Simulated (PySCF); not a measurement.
Level of theory: r2SCAN-D4/def2-TZVP (PySCF 2.14.0). Isolated molecules, 0 K electronic values unless said otherwise. One relaxed conformer stands for a flexible species; it need not be the lowest. Excitations are Tamm–Dancoff values on a coarser integration grid. The basis has no diffuse functions, so Rydberg states are missing or too high.

Reference species (SMILES): `[H]/N=C\B=N` (neutral, multiplicity 1).

```yaml
T1 excitation (TDA): 3.47 eV
HOMO: -6.77 eV
LUMO: -2.57 eV
HOMO–LUMO gap: 4.20 eV
```

Changed species: `N(/B=N/[H])=C`.

Problem. Predict the effect on the T1 excitation (TDA), HOMO, LUMO and HOMO–LUMO gap.

Solution. the T1 excitation (TDA) falls by 0.25 eV, to 3.22 eV; the HOMO goes up by 0.49 eV, to -6.28 eV; the LUMO falls by 0.07 eV, to -2.64 eV; the HOMO–LUMO gap decreases by 0.56 eV, to 3.64 eV.
